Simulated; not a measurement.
Geometry (Å), basis def2-TZVP:
```xyz
3

Si    -0.01832    -0.03012     0.66117
F      1.05313    -0.75414    -0.33066
F     -1.09401     0.70458    -0.31800
```

Output of a run of the program:

```
WARN dft: RAYON_NUM_THREADS=1 ignored (pool sized by the plan → 1); use --threads N
Functional definition: B3LYP
integrals: 0.02 GiB planned
573 factors; their error is unknown
mean field: 0.31 GiB planned
mean field evaluation 1: about -13310.7463 eV, gradient 3.3e1 eV
mean field evaluation 2: about -13301.0307 eV, gradient 6.6e1 eV
mean field evaluation 4: about -13313.8864 eV, gradient 6.8e-1 eV
mean field evaluation 8: about -13313.9338 eV, gradient 9.1e-2 eV
mean field evaluation 16: about -13313.9338 eV, gradient 1.2e-5 eV
mean field -13313.93382574 eV, -489.2780435875 hartree, gradient 1.2e-5 eV, S^2 2.001625; 0 other end points of the search recorded, 0 dependent functions left out
the calculation of the forces begins
reference -13313.93400579 eV, -489.2780502043 hartree; 17, 15 occupied and 82, 84 virtual orbitals, 573 factors
relax step   1: F+E_penalty+E_count = -13313.98676296 eV  Δ(F+E_penalty+E_count) = +0.000e0 eV  max|allowed force component| = 1.406e0 eV/Å  Δτ_max = 0.0000 Å  (29 SCF iters, accepted)
these checks for a lower state are left out or cut short: starts, cluster_reference, orbital_swaps, neighbouring_geometries, increment
integrals: 0.02 GiB planned
573 factors; their error is unknown
mean field: 0.31 GiB planned
mean field -13313.96623581 eV, -489.2792346356 hartree, gradient 2.7e-5 eV, S^2 2.001592; 0 other end points of the search recorded, 0 dependent functions left out
the calculation of the forces begins
reference -13313.96641486 eV, -489.2792412156 hartree; 17, 15 occupied and 82, 84 virtual orbitals, 573 factors
relax step   2: F+E_penalty+E_count = -13314.01908674 eV  Δ(F+E_penalty+E_count) = -3.232e-2 eV  max|allowed force component| = 9.381e-1 eV/Å  Δτ_max = 0.0230 Å  (29 SCF iters, accepted)
these checks for a lower state are left out or cut short: starts, cluster_reference, orbital_swaps, neighbouring_geometries, increment
integrals: 0.02 GiB planned
573 factors; their error is unknown
mean field: 0.31 GiB planned
mean field evaluation 32: about -13313.9934 eV, gradient 2.1e-5 eV
mean field -13313.99343692 eV, -489.2802342580 hartree, gradient 2.1e-5 eV, S^2 2.001547; 0 other end points of the search recorded, 0 dependent functions left out
the calculation of the forces begins
reference -13313.99361440 eV, -489.2802407802 hartree; 17, 15 occupied and 82, 84 virtual orbitals, 573 factors
relax step   3: F+E_penalty+E_count = -13314.04609840 eV  Δ(F+E_penalty+E_count) = -2.701e-2 eV  max|allowed force component| = 1.179e-2 eV/Å  Δτ_max = 0.0491 Å  (30 SCF iters, accepted)
these checks for a lower state are left out or cut short: starts, cluster_reference, orbital_swaps, neighbouring_geometries, increment
integrals: 0.02 GiB planned
573 factors; their error is unknown
mean field: 0.31 GiB planned
mean field -13313.99346543 eV, -489.2802353057 hartree, gradient 8.4e-6 eV, S^2 2.001550; 0 other end points of the search recorded, 0 dependent functions left out
the calculation of the forces begins
reference -13313.99364290 eV, -489.2802418276 hartree; 17, 15 occupied and 82, 84 virtual orbitals, 573 factors
relax step   4: F+E_penalty+E_count = -13314.04611530 eV  Δ(F+E_penalty+E_count) = -1.689e-5 eV  max|allowed force component| = 8.978e-3 eV/Å  Δτ_max = 0.0017 Å  (24 SCF iters, accepted)
these checks for a lower state are left out or cut short: starts, cluster_reference, orbital_swaps, neighbouring_geometries, increment
integrals: 0.02 GiB planned
573 factors; their error is unknown
mean field: 0.31 GiB planned
mean field -13313.99346611 eV, -489.2802353306 hartree, gradient 1.6e-5 eV, S^2 2.001549; 0 other end points of the search recorded, 0 dependent functions left out
the calculation of the forces begins
reference -13313.99364358 eV, -489.2802418524 hartree; 17, 15 occupied and 82, 84 virtual orbitals, 573 factors
relax step   5: F+E_penalty+E_count = -13314.04611726 eV  Δ(F+E_penalty+E_count) = -1.964e-6 eV  max|allowed force component| = 2.461e-4 eV/Å  Δτ_max = 0.0002 Å  (21 SCF iters, accepted)
integrals: 0.02 GiB planned
573 factors; their error is unknown
mean field: 0.31 GiB planned
mean field evaluation 64: about -13313.9935 eV, gradient 1.6e-5 eV
mean field -13313.99346611 eV, -489.2802353306 hartree, gradient 1.6e-5 eV, S^2 2.001549; 1 other end points of the search recorded, 0 dependent functions left out
the calculation of the forces begins
reference -13313.99364358 eV, -489.2802418524 hartree; 17, 15 occupied and 82, 84 virtual orbitals, 573 factors
Total energy: -13314.04629473 eV, -489.2821767465 hartree
Atom 0 at    -0.018459    -0.029743     0.587945 Å, force     0.000007    -0.000004    -0.000246 eV/Å
Atom 1 at     1.092952    -0.781341    -0.294276 Å, force    -0.000091     0.000061     0.000127 eV/Å
Atom 2 at    -1.133701     0.731398    -0.281160 Å, force     0.000083    -0.000057     0.000120 eV/Å
Dipole moment:     0.000616    -0.001535     0.281786 e Å
```

Q: Write an input that produces this run.

A: This is not unique; one that fits is 
Input:
```yaml
crystal:
  periodic: [false, false, false]
  atoms:
    - {symbol: Si, position_ang: [-0.01832475, -0.03012458, 0.66116847]}
    - {symbol: F, position_ang: [1.05312882, -0.75414078, -0.33066306]}
    - {symbol: F, position_ang: [-1.09401169, 0.70457907, -0.31799599]}
basis:
  gaussian:
    orbitals: def2-TZVP
hamiltonian:
  xc: b3lyp
  dispersion: d3bj
magnetization: {spin_polarized: true, initial_magnetization: 2}
relax: {f_tol: 0.002, max_steps: 150}
```
